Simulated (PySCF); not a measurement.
CH$_{3}$O (SMILES C[O]), doublet, at a GFN2-xTB geometry.

Input for PySCF:
```python
from pyscf import gto, scf, dft

mol = gto.Mole()
mol.atom = '''
    C    -0.54116997    0.05353428    0.00083229
    O     0.76176720   -0.09588941   -0.01975640
    H    -0.92867698   -0.03773698    1.04276980
    H    -0.81706085    1.11029291   -0.22559941
    H    -1.10137993   -0.62664630   -0.66411297
'''
mol.basis = 'def2-sv(p)'
mol.spin = 1
mol.verbose = 3
mol.build()

mf = dft.UKS(mol)
mf.xc = 'camb3lyp'
mf.kernel()
mf.analyze()
```

Task: What does this run give for the number of basis functions, HOMO energy, total energy, <S^2>?

Result: 
- number of basis functions = 34
- HOMO energy = -8.85 eV
- total energy = -114.9013 Eh
- <S^2> = 0.754

These values belong to the state on which the SCF converged, which isn't shown to be the lowest.
